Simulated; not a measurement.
Rf4+, 100 electrons, occupied as [Xe] 4f14 5d10 5f14 6s1.75 6p6 7s0.25 (fractional occupations, a model configuration).

Method: Dirac Kohn-Sham, revPBE, spin-unpolarised, spherical densities, finite nucleus; Fermi nuclear charge, rms radius 5.95 fm (estimated from 0.836 A^(1/3) + 0.57 fm); computed with a radial shooting solver on a logarithmic mesh with Libxc functionals.

Energy parts (Ry):
part                        energy
total                  -77420.4279
kinetic                102704.9359
electron-nucleus      -206916.4900
Hartree                 28001.6497
exchange-correlation    -1210.5236

Orbitals (lengths in bohr, moments of r in powers of bohr; r(max) is where P^2 peaks):
| orbital | occ. | eigenvalue (Ry) | <1/r> | r(max) | <r^4> |
|---|---|---|---|---|---|
| 1s1/2 | 2 | -11551.41 | 155.8 | 0.006356 | 9.893e-08 |
| 2s1/2 | 2 | -2268.632 | 40.68 | 0.03978 | 0.00001250 |
| 2p1/2 | 2 | -2201.691 | 40.87 | 0.02712 | 6.793e-06 |
| 2p3/2 | 4 | -1673.136 | 26.31 | 0.03777 | 0.00001646 |
| 3s1/2 | 2 | -596.4140 | 14.53 | 0.1133 | 0.0004451 |
| 3p1/2 | 2 | -564.6689 | 14.48 | 0.1039 | 0.0003663 |
| 3p3/2 | 4 | -439.0586 | 10.61 | 0.1247 | 0.0006947 |
| 3d3/2 | 4 | -389.3042 | 10.51 | 0.09487 | 0.0004255 |
| 3d5/2 | 6 | -365.9700 | 9.848 | 0.1002 | 0.0005051 |
| 4s1/2 | 2 | -164.6352 | 6.223 | 0.2510 | 0.008537 |
| 4p1/2 | 2 | -149.5704 | 6.125 | 0.2457 | 0.008390 |
| 4p3/2 | 4 | -114.8787 | 4.803 | 0.2845 | 0.01468 |
| 4d3/2 | 4 | -91.24265 | 4.632 | 0.2708 | 0.01438 |
| 4d5/2 | 6 | -85.23930 | 4.397 | 0.2813 | 0.01659 |
| 4f5/2 | 6 | -54.10266 | 4.168 | 0.2329 | 0.01469 |
| 4f7/2 | 8 | -52.39694 | 4.080 | 0.2374 | 0.01571 |
| 5s1/2 | 2 | -41.20773 | 2.844 | 0.5066 | 0.1338 |
| 5p1/2 | 2 | -34.80503 | 2.735 | 0.5147 | 0.1514 |
| 5p3/2 | 4 | -25.51911 | 2.222 | 0.5906 | 0.2687 |
| 5d3/2 | 4 | -16.17258 | 2.005 | 0.6197 | 0.3949 |
| 5d5/2 | 6 | -14.81628 | 1.908 | 0.6428 | 0.4648 |
| 6s1/2 | 1.75 | -8.57852 | 1.198 | 1.048 | 2.964 |
| 6p1/2 | 2 | -6.56186 | 1.081 | 1.123 | 4.375 |
| 6p3/2 | 4 | -4.98883 | 0.8709 | 1.329 | 8.849 |
| 5f5/2 | 6 | -4.34285 | 1.439 | 0.7348 | 1.875 |
| 5f7/2 | 8 | -4.12021 | 1.397 | 0.7503 | 2.126 |
| 7s1/2 | 0.25 | -2.67925 | 0.4936 | 2.403 | 77.50 |

The highest occupied level is 7s1/2 at -36.453 eV. The electron density at the nucleus is 1.72e+07 e/bohr^3. The density falls to 0.001 e/bohr^3 at r = 3.26 bohr.

The run behind this took 0.2 s on one thread (processor not recorded).
